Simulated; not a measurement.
`O[SiH2]OBF` + `OCF` → `O[SiH2]OCF` + `OBF`  (ligand exchange at the Si–O bond)

Calculated with an electronic-structure code (gas phase, PBE0-D4/def2-TZVP geometries, no zero-point term in ΔE). CBS: MP2 limit from def2 TZ/QZ plus the TZ coupled-cluster correction, frozen cores. This one scheme is used for every species. Functionals use def2-TZVPP. B3LYP here is the variant with VWN-RPA as its local correlation; programs differ in this. Each species was taken in one conformer, which may not be the lowest.

**Question.** Is it downhill or uphill in electronic energy at CCSD(T)/CBS, and by how much? (An estimate is asked.)

**Answer.** The calculation gave: Nearly level: ΔE = +0.03 eV.

**Question.** What do these levels give: ωB97X-V, PBE, B3LYP, CCSD/def2-TZVPP, SCS-MP2/def2-QZVPP, HF/CBS(def2)? (Best estimate.)

**Answer.** Computed: ωB97X-V 0.02, PBE 0.02, B3LYP 0.04, CCSD/def2-TZVPP 0.03, SCS-MP2/def2-QZVPP 0.03, HF/CBS(def2) 0.08 eV.

Largest T1 diagnostic among the species: 0.013.

In def2-TZVPP, CCSD(T) changes the Hartree–Fock value by −0.06 eV (the triples alone add −0.01 eV) and MP2 changes it by −0.06 eV.

Wall times of runs on species here (5 to 10 atoms): PBE0-D4/def2-TZVPP single point (4 runs), 0.9 to 3.9 s each; CCSD(T)/def2-TZVPP single point (4 runs), 7.5 s to 3.5 min each. They ran on 2 to 4 threads of Arm Neoverse N1 or Arm Neoverse V1 (where recorded). Some hosts were shared, and the program was a development build.
